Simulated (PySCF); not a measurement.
AlF4, charge -1. Atoms are numbered in the order given.

```xyz
5

Al     0.0000     0.0000     0.0000
F      0.9881     0.9881    -0.9881
F     -0.9881     0.9881     0.9881
F     -0.9881    -0.9881    -0.9881
F      0.9881    -0.9881     0.9881
```
Charge -1, spin multiplicity 1.

The structure is a stationary point at PBE0-D3(BJ)/def2-SVPD. The isomer is the one that the SMILES or the coordinates give; other isomers of the formula were not compared.

Level of theory: PySCF with PBE/def2-SVPD.

Mulliken values depend strongly on the basis, most of all with diffuse functions as here. ESP charges are fitted to the potential on shells at 1.4 to 2.0 van der Waals radii. Atomic charges (e):

```tsv
atom	Mulliken	IAO	ESP fit	meta-Löwdin
Al1	1.57	1.42	1.29	…
F2	-0.64	-0.61	-0.57	…
F3	-0.64	-0.61	-0.57	…
F4	-0.64	-0.61	-0.57	…
F5	-0.64	-0.61	-0.57	…
```

Task: Some entries are withheld; supply them. (Estimate from the structure and the level; the computed values follow.)

Result: 
- Al1, meta-Löwdin: 1.39
- F2, meta-Löwdin: -0.60
- F3, meta-Löwdin: -0.60
- F4, meta-Löwdin: -0.60
- F5, meta-Löwdin: -0.60
